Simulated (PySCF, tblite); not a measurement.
Species: C₇H₁₂O₂Si.
Cartesian coordinates in Å at the GFN2-xTB level; atoms count from 1:
```xyz
22
C7H12O2Si angstrom
C      2.8669    0.1199    1.2041
C      1.6637    0.5434    0.3702
C      0.7007   -0.6214    0.1392
C     -0.5138   -0.2397   -0.7030
Si    -1.5927   -1.7570   -1.1684
C     -1.4009    0.7851   -0.0253
C     -1.4747    0.9074    1.2726
O     -1.5533    1.0362    2.4224
C     -2.2175    1.6210   -0.8932
O     -2.2214    1.5307   -2.0968
H      3.4165   -0.6758    0.7058
H      3.5407    0.9595    1.3566
H      2.5461   -0.2445    2.1777
H      2.0055    0.9224   -0.5960
H      1.1425    1.3581    0.8788
H      0.3710   -1.0168    1.1040
H      1.2397   -1.4216   -0.3742
H     -0.1678    0.2335   -1.6273
H     -2.7399   -1.3302   -1.9578
H     -0.7426   -2.6881   -1.9109
H     -2.0372   -2.3668    0.0890
H     -2.8418    2.3640   -0.3683
```

Method used: PBE0/pcSseg-1 in PySCF (dipole) on a GFN2-xTB geometry, gas phase.

Take the most abundant isotopes and a rigid rotor. The values belong to one conformer with, in the numbering `[CH3:1][CH2:2][CH2:3][C@@H:4]([SiH3:5])[C:6](=[C:7]=[O:8])[CH:9]=[O:10]`, C1–C2–C3–C4 180°, C2–C3–C4–Si5 173°, C3–C4–C6–C7 -27°, C4–C6–C9–O10 0°.

What are A, B and C (GHz)?

Ia = 418.79, Ib = 646.16, Ic = 786.57 u·Å²; 505379 MHz·u·Å²/I gives 1207, 782.1 and 642.5 MHz, that is A = 1.2068, B = 0.7821, C = 0.6425 GHz.

What kind of rotor is it?

An asymmetric top: κ = (2 × 782.1 − 1207 − 642.5)/(1207 − 642.5) = -0.51.

What does the inertial defect say?

Not planar: Δ = Ic − Ia − Ib = -278.38 u·Å². For a rigid frame Δ = −2 Σ m c², so Σ m c² = 139.19 u·Å² lies off the ab plane: 15.79 from hydrogen and 123.40 from heavier atoms. The atom farthest from that plane is 2.27 Å away.

Give the other two planar moments, Paa and Pbb, and the rms extents of the mass along the axes.

Paa = Σ m a² = (Ib + Ic − Ia)/2 = 506.97 and Pbb = Σ m b² = (Ia + Ic − Ib)/2 = 279.60 u·Å². With the mass M = 156.06 u, the rms extents √(P/M) along a, b and c are 1.80, 1.34, 0.94 Å.

Which types of transition are allowed, and where do some lines up to J = 3 fall?

The dipole components are |μa| = 1.87 D, |μb| = 0.20 D, |μc| = 0.81 D. The squared components, which scale the intensities, stand as 1.00 : 0.01 : 0.19 (a : b : c). Some lines, for components of 0.1 D or more:

```json
{"type": "c", "branch": "Q", "J(Ka,Kc)": "2(1,2) ← 2(0,2)", "MHz": "314", "lower level (cm⁻¹)": "0.142"}
{"type": "a", "branch": "Q", "J(Ka,Kc)": "2(1,1) ← 2(1,2)", "MHz": "419", "lower level (cm⁻¹)": "0.152"}
{"type": "b", "branch": "Q", "J(Ka,Kc)": "2(1,1) ← 2(0,2)", "MHz": "733", "lower level (cm⁻¹)": "0.142"}
{"type": "a", "branch": "Q", "J(Ka,Kc)": "3(1,2) ← 3(1,3)", "MHz": "834", "lower level (cm⁻¹)": "0.287"}
{"type": "b", "branch": "Q", "J(Ka,Kc)": "3(2,1) ← 3(1,2)", "MHz": "1223", "lower level (cm⁻¹)": "0.315"}
{"type": "b", "branch": "Q", "J(Ka,Kc)": "2(2,1) ← 2(1,2)", "MHz": "1693", "lower level (cm⁻¹)": "0.152"}
{"type": "b", "branch": "R", "J(Ka,Kc)": "1(1,1) ← 0(0,0)", "MHz": "1849", "lower level (cm⁻¹)": "0.000"}
{"type": "c", "branch": "Q", "J(Ka,Kc)": "3(3,1) ← 3(2,1)", "MHz": "2351", "lower level (cm⁻¹)": "0.356"}
{"type": "b", "branch": "R", "J(Ka,Kc)": "3(1,3) ← 2(0,2)", "MHz": "4362", "lower level (cm⁻¹)": "0.142"}
{"type": "c", "branch": "R", "J(Ka,Kc)": "3(1,2) ← 2(0,2)", "MHz": "5196", "lower level (cm⁻¹)": "0.142"}
{"type": "b", "branch": "R", "J(Ka,Kc)": "3(2,2) ← 2(1,1)", "MHz": "5548", "lower level (cm⁻¹)": "0.166"}
{"type": "c", "branch": "R", "J(Ka,Kc)": "3(3,0) ← 2(2,0)", "MHz": "6738", "lower level (cm⁻¹)": "0.210"}
```

Estimate the classical rotational partition function at 200 K, 298.15 K and 500 K.

Point group C1, symmetry number σ = 1; q = (√π/σ)·√((kT/h)³/(ABC)), k/h = 20836.6 MHz/K: 612000 at 200 K, 1110000 at 298.15 K, 2420000 at 500 K.

Its GFN2-xTB frequencies are all real (lowest 27 cm⁻¹). No vibrational averaging or centrifugal distortion is included, and the geometry carries the error of its method. A rigid rotor knows nothing of internal rotation, which can split or shift real lines.

Time: 78 s of wall time; peak memory 1.1 GiB. Hardware: one thread, Intel Xeon Platinum 8259CL at 2.50 GHz (x86_64), shared host with 32 logical CPUs at a one-minute load of 18. This is the PBE0/pcSseg-1 job that gave the dipole, with the shieldings it also computed.
